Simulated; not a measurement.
Values are calculated unless marked as measured or tabulated.
The indium ion In+, configuration [Kr] 4d9.75 5s2 6s0.25 (fractional occupations, a model configuration). Level of theory: Dirac Kohn-Sham, BLYP, spin-unpolarised, spherical densities, point nucleus; open shells are shared between the two j in proportion to 2j + 1 (a radial shooting solver on a logarithmic mesh with Libxc functionals).

Normalised radial functions P(r) = r R(r) (large component), r in bohr:

```
   r/bohr * 4p3/2 (the largest magnitude, 1.18, reaches the edge; | marks zero)
 0.001398                             *
 0.001641                             *
  0.00191                             *
 0.002242                             *
 0.002631                             *
 0.003062                             *
 0.003594                             *
 0.004217                             *
  0.00491                             *
 0.005761                             *
 0.006707                             |*
 0.007871                             |*
 0.009237                             |*
  0.01075                             |*
  0.01262                             | *
  0.01481                             | *
  0.01724                             |  *
  0.02023                             |  *
  0.02355                             |   *
  0.02764                             |    *
  0.03243                             |     *
  0.03776                             |      *
  0.04431                             |       *
  0.05158                             |        *
  0.06053                             |         *
  0.07104                             |         *
   0.0827                             |        *
  0.09705                             |      *
   0.1139                             |   *
   0.1326                             *
   0.1556                         *   |
   0.1811                    *        |
   0.2126                *            |
   0.2494              *              |
   0.2904               *             |
   0.3408                   *         |
   0.3999                          *  |
   0.4655                             |     *
   0.5463                             |              *
    0.636                             |                     *
   0.7463                             |                          *
   0.8758                             |                          *
     1.02                             |                       *
    1.197                             |                  *
    1.393                             |             *
    1.635                             |        *
    1.918                             |    *
    2.233                             | *
    2.621                             |*
    3.075                             *
     3.58                             *
    4.201                             *
    4.891                             *
     5.74                             *
    6.736                             *
    7.841                             *
    9.202                             *
     10.8                             *
    12.57                             *
    14.75                             *
    17.17                             *
    20.15                             *
```

4p3/2: eigenvalue -85.923 eV, 2 radial nodes at r = 0.134, 0.422 bohr, <r> = 0.930 bohr, 90 % of the charge inside 1.37 bohr.

Time and hardware: the calculation behind this took 0.15 s of wall time on one thread of Arm Neoverse V2. The host was shared with other jobs.
